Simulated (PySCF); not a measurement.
Someone meant to run PBE0/6-31G, IEF-PCM(water) (PySCF) on HClFGaO (SMILES [OH][Ga]([F])[Cl]), singlet, at a GFN2-xTB geometry (such geometries of metal compounds can be far from the true shape).

Here is a job for PySCF.
```python
from pyscf import gto, scf, dft, solvent

mol = gto.Mole()
mol.atom = '''
    Ga    0.041152   -0.206480    0.129117
    F    -1.258485   -1.400735    0.205209
    Cl   -0.164471    1.560601   -0.911953
    O     1.435077   -0.740755    1.024777
    H     1.366041   -1.596693    1.455493
'''
mol.basis = '6-31g'
mol.charge = 0
mol.spin = 0
mol.verbose = 4
mol.build()

mf = dft.RKS(mol)
mf.xc = 'pbe0'
mf.PCM()
mf.kernel()
```

It wrote (shortened):

```
PySCF version 2.14.0

[INPUT] verbose = 4
[INPUT] num. atoms = 5
[INPUT] num. electrons = 66
[INPUT] charge = 0
[INPUT] spin (= nelec alpha-beta = 2S) = 0
[INPUT] symmetry False subgroup None
[INPUT] Mole.unit = angstrom
[INPUT] Symbol           X                Y                Z      unit          X                Y                Z       unit  Magmom
[INPUT]  1 Ga     0.041152000000  -0.206480000000   0.129117000000 AA    0.077766009478  -0.390190650200   0.243995768025 Bohr   0.0
[INPUT]  2 F     -1.258485000000  -1.400735000000   0.205209000000 AA   -2.378191981873  -2.647005523093   0.387788808296 Bohr   0.0
[INPUT]  3 Cl    -0.164471000000   1.560601000000  -0.911953000000 AA   -0.310805145433   2.949108479722  -1.723341408475 Bohr   0.0
[INPUT]  4 O      1.435077000000  -0.740755000000   1.024777000000 AA    2.711902497662  -1.399824075402   1.936547868753 Bohr   0.0
[INPUT]  5 H      1.366041000000  -1.596693000000   1.455493000000 AA    2.581443364927  -3.017312475010   2.750483146222 Bohr   0.0

nuclear repulsion = 367.923891383417
number of shells = 30
number of NR pGTOs = 184
number of NR cGTOs = 60
basis = 6-31g
ecp = {}

******** <class 'pyscf.dft.rks.RKS'> ********
method = RKS
initial guess = minao
damping factor = 0
level_shift factor = 0
DIIS = <class 'pyscf.scf.diis.CDIIS'>
diis_start_cycle = 1
diis_space = 8
diis_damp = 0
SCF conv_tol = 1e-09
SCF conv_tol_grad = None
SCF max_cycles = 50
direct_scf = True
direct_scf_tol = 1e-13
XC library pyscf.dft.libxc version 7.1.2
    S. Lehtola, C. Steigemann, M. J. T. Oliveira, and M. A. L. Marques,  SoftwareX 7, 1–5 (2018)
XC functionals = pbe0
    C. Adamo and V. Barone,  J. Chem. Phys. 110, 6158 (1999)
    M. Ernzerhof and G. E. Scuseria,  J. Chem. Phys. 110, 5029 (1999)
radial grids:
    Treutler-Ahlrichs [JCP 102, 346 (1995); DOI:10.1063/1.469408] (M4) radial grids

becke partition: Becke, JCP 88, 2547 (1988); DOI:10.1063/1.454033
pruning grids: <function nwchem_prune>
grids dens level: 3
symmetrized grids: False
atomic radii adjust function: <function treutler_atomic_radii_adjust>
small_rho_cutoff = 0
Set gradient conv threshold to 3.16228e-05
Initial guess from minao.
tot grids = 77936
init E= -2559.60794185011
  HOMO = -0.400378083078193  LUMO = -0.111838575011528  gap/eV = 7.85156
cycle= 1 E= -2559.66228524531  delta_E= -0.0543  |g|= 0.948  |ddm|= 2.48
  HOMO = -0.200460424179789  LUMO = -0.0488424361468698  gap/eV = 4.12574
cycle= 2 E= -2559.30092782267  delta_E= 0.361  |g|= 1.68  |ddm|=  2.3
  HOMO = -0.344980584185539  LUMO = -0.0752892657193396  gap/eV = 7.33867
cycle= 3 E= -2559.84150865307  delta_E= -0.541  |g|= 0.121  |ddm|= 1.46
  HOMO = -0.349002453301206  LUMO = -0.0744827499269491  gap/eV = 7.47006
cycle= 4 E= -2559.84505340866  delta_E= -0.00354  |g|= 0.0667  |ddm|= 0.236
  HOMO = -0.354944735305186  LUMO = -0.0735453725831396  gap/eV = 7.65727
cycle= 5 E= -2559.84594831597  delta_E= -0.000895  |g|= 0.0218  |ddm|= 0.0669
  HOMO = -0.35322779142382  LUMO = -0.0729746544532097  gap/eV = 7.62608
cycle= 6 E= -2559.8460424801  delta_E= -9.42e-05  |g|= 0.00392  |ddm|= 0.0229
  HOMO = -0.353718854537115  LUMO = -0.0728303384989202  gap/eV = 7.64337
cycle= 7 E= -2559.84604516133  delta_E= -2.68e-06  |g|= 0.00145  |ddm|= 0.00378
  HOMO = -0.353869462519637  LUMO = -0.0728415213659841  gap/eV = 7.64716
cycle= 8 E= -2559.84604544396  delta_E= -2.83e-07  |g|= 6.21e-05  |ddm|= 0.00101
  HOMO = -0.353871128793151  LUMO = -0.0728486410792768  gap/eV = 7.64701
cycle= 9 E= -2559.84604544548  delta_E= -1.52e-09  |g|= 1.55e-05  |ddm|= 0.000138
  HOMO = -0.35386706125422  LUMO = -0.0728461499298163  gap/eV = 7.64697
cycle= 10 E= -2559.84604544554  delta_E= -6.59e-11  |g|= 2.93e-06  |ddm|= 2.87e-05
  HOMO = -0.353866493105176  LUMO = -0.072846547878699  gap/eV = 7.64694
Extra cycle  E= -2559.84604544554  delta_E= 2.27e-12  |g|= 4.47e-06  |ddm|= 8.97e-06
converged SCF energy = -2559.84604544554
```

Task: Why isn't this the intended calculation, and what should change?

Result: mf.PCM() returns a new object, which wasn't kept. The run ends without an error, but with the wrong result: -2559.84605 Eh against -2559.86413 Eh for the correct input (11.35 kcal/mol). Mend: mf = mf.PCM().
```diff
 mf.xc = 'pbe0'
-mf.PCM()
+mf = mf.PCM()
+mf.with_solvent.method = 'IEF-PCM'
+mf.with_solvent.eps = 78.3553
 mf.kernel()
```
